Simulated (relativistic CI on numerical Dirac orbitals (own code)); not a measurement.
Hs²⁰⁺: computed level list

Calculated at this level of theory: Dirac-Coulomb-Breit CI, KLI orbitals optimised for each configuration, a model potential for QED, unscaled Slater integrals (own radial code, finite nucleus).

Configurations in the expansion (outside the closed core [Kr] 4d10 4f14 5p6 5d10): 5s2 5f8 6s2, 5s2 5f10, 5s2 5f9 6s, 5s2 5f7 6s2 7s, 5s2 5f9 7s, 5s2 5f6 6s2 7s2, 5s2 5f8 7s2, 5s 5f10 6s. The list is cut by size and lacks configurations that can hold low levels.

The lowest level is 5s2 5f8 6s2 7F_6, with 42 % of that term; Hund's rules for 5s2 5f8 6s2 give 7F with J = 6, in agreement.

```tsv
No.	Configuration	Term	J	E (cm⁻¹)	%	Next component (%)	Landé g	Lifetime (s)
1	5s2 5f8 6s2	7F	6	0.0	42	33 5G	1.346	
2	5s2 5f8 6s2	5D	4	7467.7	30	20 3F	1.329	2.42e+04
3	5s2 5f8 6s2	5D	2	21599.4	24	22 3P	1.359	3.61e+02
4	5s2 5f8 6s2	7F	5	24335.1	61	22 5G	1.401	1.70e-03
5	5s2 5f8 6s2	7F	3	30427.8	46	25 5D	1.387	1.57e-03
6	5s2 5f8 6s2	7F	0	34208.5	35	33 5D		3.31e+02
7	5s2 5f8 6s2	7F	6	35134.6	28	18 3K	1.119	8.07e-04
8	5s2 5f8 6s2	7F	1	37908.5	49	33 5D	1.391	2.78e-03
9	5s2 5f8 6s2	7F	4	45865.1	21	20 3H	1.104	8.46e-04
10	5s2 5f8 6s2	5L	10	50616.9	45	36 3M	1.120	
11	5s2 5f8 6s2	3I	7	51492.0	23	22 5H	1.108	2.19e-03
12	5s2 5f8 6s2	5H	5	56456.6	23	16 3H	1.112	9.10e-04
13	5s2 5f8 6s2	3K	8	57576.2	29	21 5I	1.106	2.68e-01
14	5s2 5f8 6s2	7F	4	59427.7	43	29 5D	1.385	4.08e-04
15	5s2 5f8 6s2	5G	3	59979.6	25	18 5H	0.930	1.16e-03
16	5s2 5f8 6s2	5L	9	60476.2	33	26 5K	1.118	6.58e-02
17	5s2 5f8 6s2	7F	2	62921.9	41	18 3F	1.160	5.81e-04
18	5s2 5f8 6s2	3H	6	63125.8	20	16 5H	1.068	3.78e-03
19	5s2 5f8 6s2	5G	5	63764.8	24	19 3H	1.157	7.02e-04
20	5s2 5f8 6s2	5G	2	66075.0	37	21 3F	0.868	7.73e-04
21	5s2 5f8 6s2	3I	7	69273.4	26	22 5I	1.091	1.24e-02
22	5s2 5f8 6s2	3H	6	72495.4	21	17 5L	1.079	4.45e-04
23	5s2 5f8 6s2	5F	4	73853.1	27	18 5D	1.234	4.29e-03
24	5s2 5f8 6s2	5D	3	74036.5	32	18 5F	1.340	1.99e-03
25	5s2 5f8 6s2	7F	0	75167.5	40	29 3P		3.20e-04
26	5s2 5f8 6s2	5P	2	75930.1	25	19 5D	1.513	2.18e-03
27	5s2 5f8 6s2	3H	5	76152.7	24	21 3G	1.171	5.25e-04
28	5s2 5f8 6s2	3H	4	78887.4	34	19 5H	0.896	4.87e-03
29	5s2 5f8 6s2	5G	6	80106.1	30	25 5H	1.188	2.33e-03
30	5s2 5f8 6s2	3K	8	81034.0	32	28 5K	1.103	1.55e-02
31	5s2 5f8 6s2	5H	7	82137.8	42	33 5L	1.105	9.24e-04
32	5s2 5f8 6s2	3P	2	82680.9	34	23 5F	1.149	8.44e-04
33	5s2 5f8 6s2	5F	1	83820.8	41	29 3D	0.611	5.76e-04
34	5s2 5f8 6s2	3G	5	86081.6	21	14 3I	1.059	1.70e-03
35	5s2 5f8 6s2	5L	8	86913.3	43	27 5I	1.117	1.32e-03
36	5s2 5f8 6s2	5L	10	88159.2	35	30 3O	1.043	9.07e-04
37	5s2 5f8 6s2	5L	9	88382.6	45	18 3L	1.111	1.09e-03
38	5s2 5f8 6s2	5G	4	89667.0	27	24 5I	0.992	4.47e-04
39	5s2 5f8 6s2	3D	3	90091.0	24	16 3F	1.228	4.02e-04
40	5s2 5f8 6s2	5H	6	90534.6	44	15 3I	1.113	7.07e-04
41	5s2 5f8 6s2	5I	5	93420.3	24	22 5G	1.052	4.68e-04
42	5s2 5f8 6s2	5I	7	93781.3	30	25 5H	1.158	5.61e-03
43	5s2 5f8 6s2	3P	0	95209.2	44	41 5D		1.87e-02
44	5s2 5f8 6s2	5G	4	95316.5	21	20 5D	1.114	4.66e-04
45	5s2 5f8 6s2	5H	3	96234.2	37	17 3G	0.809	8.19e-04
46	5s2 5f8 6s2	3I	6	97590.3	19	15 5K	0.990	1.39e-03
47	5s2 5f8 6s2	3F	3	98475.4	36	18 1F	0.978	9.82e-04
48	5s2 5f8 6s2	3O	11	98919.9	50	50 3N	1.047	3.59e-03
49	5s2 5f8 6s2	3O	12	99222.5	70	30 1Q	1.056	1.15e+02
50	5s2 5f8 6s2	5D	1	99791.0	33	26 3D	1.335	5.73e-04
51	5s2 5f8 6s2	5I	6	100070.1	26	18 3H	1.097	6.87e-04
52	5s2 5f8 6s2	3M	8	100152.3	28	27 1L	1.043	7.27e-04
53	5s2 5f8 6s2	5K	9	100564.7	35	28 3N	1.052	7.31e-04
54	5s2 5f8 6s2	5D	3	100688.4	24	21 5G	1.293	2.93e-04
55	5s2 5f8 6s2	5G	2	102317.4	23	14 3P	1.043	4.28e-04
56	5s2 5f8 6s2	5I	7	102944.0	28	24 3K	1.066	1.05e-03
57	5s2 5f8 6s2	5I	5	103147.4	31	19 3H	1.006	7.18e-04
58	5s2 5f8 6s2	3D	1	104626.4	45	23 5P	1.001	9.22e-04
59	5s2 5f8 6s2	3G	4	105314.0	26	25 5G	1.152	6.09e-04
60	5s2 5f8 6s2	5D	3	105673.5	35	12 5G	1.233	3.92e-04
61	5s2 5f8 6s2	3M	10	107672.9	69	22 3N	1.070	4.56e-03
62	5s2 5f8 6s2	5G	2	107877.6	23	22 5F	0.994	8.28e-04
63	5s2 5f8 6s2	5H	4	108317.9	25	24 3F	1.046	5.25e-04
64	5s2 5f8 6s2	5K	7	108766.3	32	26 5H	1.115	9.16e-04
65	5s2 5f8 6s2	3F	2	109775.3	28	17 5D	1.086	1.90e-03
66	5s2 5f8 6s2	3H	4	110231.6	29	20 3G	1.001	1.44e-03
67	5s2 5f8 6s2	3K	6	110743.5	17	17 5K	1.021	5.69e-04
68	5s2 5f8 6s2	3H	5	110912.1	30	24 3I	1.022	1.15e-03
69	5s2 5f8 6s2	5D	1	110942.4	40	35 3P	1.301	3.80e-04
70	5s2 5f8 6s2	3G	3	112073.2	25	18 3F	1.025	3.74e-03
```

Energies count from the lowest computed level; lifetimes are radiative, by E1, M1, E2, M2 decay to levels of this space only; some are left blank where a channel outside the calculation adds to the decay or the decay crosses a small, uncertain gap.

The mean weight of the leading LS term, summed over parents, in these 70 levels is 33 %, and that of the leading jj configuration (from the same eigenvectors) 70 %, so jj coupling describes them better and the LS labels are nominal.

At this charge energies of transitions that change n are usually good to better than 1 %, and those within a shell (Δn = 0) to a few per cent. Terms inside the open d or f shell come out 10 to 20 % too wide with unscaled integrals.

LS names give the leading component of a level, which can be under half, so a name can repeat, a term be missing and a line seem to break the LS rules.

Time and hardware: the calculation behind this needed 1.2 s of wall time on one thread (processor not recorded).
